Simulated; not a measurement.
Values are calculated unless marked as measured or tabulated.
At XL, configuration [Kr] 4d10 (the NIST ground configuration).

Code: a radial shooting solver on a logarithmic mesh with Libxc functionals. Model: Dirac Kohn-Sham, PBE, spin-unpolarised, spherical densities, finite nucleus; Fermi nuclear charge, rms radius 5.5391 fm.

Energy parts (eV):
total: -599414.14
kinetic: 710978.83
electron-nucleus: -1446652.87
Hartree: 145739.35
exchange-correlation: -9479.45

Orbitals (lengths in bohr, moments of r in powers of bohr):
1s1/2: occ. 2; eigenvalue (eV) -97309.41; <1/r> 107.1; small-component weight 1.06e-01
2s1/2: occ. 2; eigenvalue (eV) -18973.64; <1/r> 26.66; small-component weight 2.46e-02
2p1/2: occ. 2; eigenvalue (eV) -18316.22; <1/r> 26.63; small-component weight 2.47e-02
2p3/2: occ. 4; eigenvalue (eV) -15718.02; <1/r> 20.80; small-component weight 2.15e-02
3s1/2: occ. 2; eigenvalue (eV) -5861.818; <1/r> 9.827; small-component weight 8.44e-03
3p1/2: occ. 2; eigenvalue (eV) -5565.805; <1/r> 9.734; small-component weight 8.38e-03
3p3/2: occ. 4; eigenvalue (eV) -4972.114; <1/r> 8.215; small-component weight 7.47e-03
3d3/2: occ. 4; eigenvalue (eV) -4491.325; <1/r> 8.095; small-component weight 7.32e-03
3d5/2: occ. 6; eigenvalue (eV) -4366.535; <1/r> 7.767; small-component weight 7.08e-03
4s1/2: occ. 2; eigenvalue (eV) -2471.232; <1/r> 4.503; small-component weight 3.41e-03
4p1/2: occ. 2; eigenvalue (eV) -2340.618; <1/r> 4.419; small-component weight 3.33e-03
4p3/2: occ. 4; eigenvalue (eV) -2162.995; <1/r> 3.904; small-component weight 3.03e-03
4d3/2: occ. 4; eigenvalue (eV) -1953.958; <1/r> 3.771; small-component weight 2.87e-03
4d5/2: occ. 6; eigenvalue (eV) -1917.658; <1/r> 3.661; small-component weight 2.80e-03
5s1/2: occ. 0; eigenvalue (eV) -1340.437; <1/r> 2.455; small-component weight 1.66e-03
5p1/2: occ. 0; eigenvalue (eV) -1279.887; <1/r> 2.403; small-component weight 1.62e-03
5p3/2: occ. 0; eigenvalue (eV) -1210.157; <1/r> 2.196; small-component weight 1.51e-03

The highest occupied level is 4d5/2 at -1917.7 eV. The density falls to 0.001 e/bohr^3 at r = 1.01 bohr. Summed over all electrons, <r^2> = 3.157 bohr^2, which gives a Langevin (diamagnetic) susceptibility term of -2.5 x 10^-6 cm^3/mol. For comparison, the ionisation energy in NIST's Atomic Spectra Database is 1948 eV (theoretical). In exact Kohn-Sham theory the highest level is minus the ionisation energy, but local and semilocal functionals leave it too shallow, through self-interaction and a potential that decays too fast; potentials with the right tail come closer.

Timing: the run behind this took 0.1 s (wall time) on one thread (processor not recorded).
